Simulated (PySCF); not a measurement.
# Unknown compound

An unknown has the formula C6H12OSi2. Its calculated NMR data are:

1H NMR (300 MHz, computed): δ 5.96 (m, 1H), 5.65 (d, 1H), 5.14 (s, 3H), 4.95 (t, 2H), 2.46 (m, 2H), 2.28 (s, 3H).

13C{1H} NMR (computed): δ 142.0, 116.4, 103.4, 83.1, 25.4, 6.1.

Single conformer, averaged over atoms made equivalent by symmetry, fast rotation or ring inversion, non-relativistic Hamiltonian, gas phase. GFN2-xTB structure; NMR shieldings at PBE0/pcSseg-1/GIAO; PySCF 2.14.0 with density-fitted response routines.

Referencing at the same level of theory: 1H (σref 31.72), 13C (σref 186.93) against TMS.

Question: Which of these isomers gave the spectra?
A. CC#C/C=C\C[SiH2]O[SiH3]
B. C=C(C)[C@@]1([SiH3])C=CO[SiH2]1
C. C[SiH2]c1ccc(C[SiH3])o1
D. [SiH3]OC1=C[SiH2][C@H]2C[C@@H]1C2
E. CC1=CC[C@@H]2[SiH2]O[SiH2][C@H]12
F. CC1=C2[SiH2]O[SiH2][C@H]2CC1

Answer: A. 

Rings plus π bonds: 3 (no ring in the answer). 6 carbon signals for 6 carbons: no two carbons are equivalent. Carbon types of the structure: 2 × C, 2 × CH, 1 × CH2, 1 × CH3, leaving 5 H on heteroatoms. δC 142.0, 116.4: alkene CH; an sp2 carbon of a C=C bond. δC 103.4, 83.1: alkyne carbon; sp carbons lie upfield of alkene carbons because the cylindrical π system leaves one tensor component strongly shielded. δC 6.1: propargylic methyl carbon; a saturated carbon with 1 carbon neighbour and no heteroatom attached. δH 5.96, 5.65: hydrogen on an alkene CH; a vinylic proton, deshielded by the sp2 carbon and the C=C anisotropy. δH 2.46: hydrogen on an allylic sp3 CH2 bonded to Si; allylic position.

The others: CC1=C2[SiH2]O[SiH2][C@H]2CC1 would give 10 signals for carbon-bound and other non-exchanging H, not 6; [SiH3]OC1=C[SiH2][C@H]2C[C@@H]1C2 would give 5 carbon signals, not 6; C[SiH2]c1ccc(C[SiH3])o1 has carbons computed at 166.0, 154.9, 129.7, 111.5, 14.1, -9.2; CC1=CC[C@@H]2[SiH2]O[SiH2][C@H]12 would give 10 signals for carbon-bound and other non-exchanging H, not 6; C=C(C)[C@@]1([SiH3])C=CO[SiH2]1 would give 8 signals for carbon-bound and other non-exchanging H, not 6.

Shifts are as computed. Against solution values, carbons near 30 ppm lie about +3 ppm off and those near 130 ppm about +5 ppm. Of 1211 compounds with measured shifts, 218 miss one by over three times the rms of a fit or turn the order of signals round; such compounds aren't used in these exercises. Multiplicities follow the n + 1 count of equivalent neighbours, as no J values were calculated; m marks all less simple cases, F and P coupling included.

Timing: 6 timed runs behind this (PBE0/pcSseg-1 NMR shielding; inputs of 21 atoms) took 88 s to 3.4 min of wall time each (median 2.1 min), on one thread of various Arm Neoverse and Intel Xeon processors. The hosts were shared with other jobs.
